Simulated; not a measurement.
Correlation energies from several functionals, in hartree. Species: Lr3+ [Rn] 5f14; Si10+ [He] 2s2; As [Ar] 3d10 4s2 4p3; Ga27+ [He] 2s2; Ca [Ar] 4s2. Calculated with a radial shooting solver on a logarithmic mesh with Libxc functionals: non-relativistic Kohn-Sham, LDA (Slater exchange, Perdew-Wang correlation), spin-polarised, spherical densities, point nucleus. Every spin shell is full or empty, so the densities are truly spherical. Functionals are evaluated on that one density, not self-consistently.

functional     Lr3+      Si10+       As      Ga27+        Ca
PW92        -10.979   -0.37239  -2.9269   -0.46550   -1.5762
PZ          -10.993   -0.37185  -2.9213   -0.46637   -1.5738
Wigner      -5.4643   -0.21492  -1.6714   -0.22085   -1.0194
Chachiyo    -10.871   -0.36694  -2.8819   -0.46152   -1.5488
PBE         -6.6186   -0.10693  -1.5570   -0.11128  -0.77263
P86         -7.3990   -0.16508  -1.7715   -0.27851  -0.88832
OP (B88)    -5.5639   -0.15189  -1.4966   -0.16691  -0.79646
TPSS        -6.6150   -0.10902  -1.5596   -0.11357  -0.77813
r2SCAN      -6.6802   -0.11234  -1.5811   -0.12003  -0.78132
B95         -8.2991   -0.16150  -1.8586   -0.20286  -0.91091
Tao-Mo      -6.5026  -0.085325  -1.4850  -0.089823  -0.71602

Run times: 5 timed runs behind this took 0.08 to 0.38 s of wall time each (median 0.16 s), on one thread (processor not recorded).
